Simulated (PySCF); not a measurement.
Compound: 2,2-dimethoxypentane, C7H16O2.
Numbering: `[CH3:1][CH2:2][CH2:3][C:4]([CH3:5])([O:6][CH3:7])[O:8][CH3:9]` (hydrogens: H10, H11, H12 on C1; H13, H14 on C2; H15, H16 on C3; H17, H18, H19 on C5; H20, H21, H22 on C7; H23, H24, H25 on C9)

Structure used (PBE0-D3(BJ)/def2-SVP), in Å, numbered top down from 1:
```xyz
25
C7H16O2 angstrom
C      3.1872   -0.1605    0.3589
C      1.7984    0.0579   -0.2201
C      0.7190   -0.6925    0.5465
C     -0.7118   -0.4082    0.0913
C     -0.9312   -0.7153   -1.3826
O     -0.9296    0.9489    0.4001
C     -2.1666    1.4888    0.0237
O     -1.6459   -1.2226    0.7627
C     -1.6449   -1.1694    2.1633
H      3.4635   -1.2274    0.3496
H      3.2430    0.1837    1.4042
H      3.9535    0.3858   -0.2119
H      1.7927   -0.2504   -1.2789
H      1.5471    1.1308   -0.2083
H      0.8820   -1.7816    0.4844
H      0.7900   -0.4147    1.6105
H     -0.5728   -1.7288   -1.6093
H     -0.3975    0.0047   -2.0172
H     -2.0032   -0.6806   -1.6185
H     -2.2261    1.6865   -1.0618
H     -2.2768    2.4456    0.5531
H     -3.0037    0.8276    0.3063
H     -1.5678   -0.1327    2.5334
H     -0.8269   -1.7644    2.6079
H     -2.5998   -1.5953    2.5029
```

The closed-shell ground state was solved at several levels (PySCF, density fitting, gas phase, non-relativistic).

```csv
level,basis functions,HOMO (eV),LUMO (eV),gap (eV),dipole (D)
PBE0/def2-SVPD,314,-7.60,0.72,8.32,0.17
PBE0/pcSseg-1,233,-7.51,1.55,9.06,0.27
```

Task: What might KT2/pcSseg-1 (233 basis functions) give for the same quantities?

Result: HOMO -6.07 eV, LUMO 0.60 eV, gap 6.67 eV, dipole 0.25 D.

Task: Over all these levels, which gives the widest orbital gap and which the narrowest?

Result: PBE0/pcSseg-1 (global hybrid, 25 % exact exchange) has the widest, 9.06 eV, and KT2/pcSseg-1 (GGA) the narrowest, 6.67 eV. The two share the basis. From the narrowest to the widest the HOMO moves by -1.44 eV and the LUMO by +0.95 eV.

Task: How far do the dipole and the HOMO energy spread over the levels?

Result: The dipole runs from 0.17 to 0.27 D (mean 0.23 D) and the HOMO from -7.60 to -6.07 eV.

One conformer stands for the species.

Wall time of the runs with 25 atoms in the input: PBE0/pcSseg-1 NMR shielding, 55 s; KT2/pcSseg-1 NMR shielding, 67 s; TDDFT PBE0/def2-SVPD, 11 min. They ran on one thread (processor not recorded). The times give a sense of scale, and aren't a controlled comparison.
